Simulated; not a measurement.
Isomers of C2H7AlO, relaxed with PBE0-D4/def2-TZVP; electronic energies, one conformer each and not always the lowest. Functionals use def2-TZVPP; CBS adds triple-zeta CCSD(T) − MP2 to the MP2 limit of def2-TZVPP and def2-QZVPP.

**Question.** Order them by energy at frozen-core CCSD(T)/CBS, lowest first. (Best estimate.)
A. `CO[CH2][AlH2]`
B. `CC[O][AlH2]`
C. `[CH3][Al]([CH3])[OH]`

**Answer.** C (0.0 kcal/mol), B (33.2 kcal/mol), A (83.9 kcal/mol).

**Question.** How do HF/CBS(def2), B3LYP-D4, r2SCAN-D4, PBE-D4 place them (kcal/mol, against `[CH3][Al]([CH3])[OH]`)? (Estimate.)

**Answer.** The program gave:
```csv
isomer,HF/CBS(def2),B3LYP-D4,r2SCAN-D4,PBE-D4
`CO[CH2][AlH2]`,78.0,80.7,84.0,80.0
`CC[O][AlH2]`,26.2,31.0,33.8,32.6
```

B3LYP here is the variant with VWN-RPA as its local correlation; programs differ in this.

Wall-clock times of runs on species here: CCSD(T)/def2-TZVPP single point (3 runs), 2.6 to 7.8 min each. They ran on 2 threads of Arm Neoverse V1 (where recorded). Some shared hosts; development build.
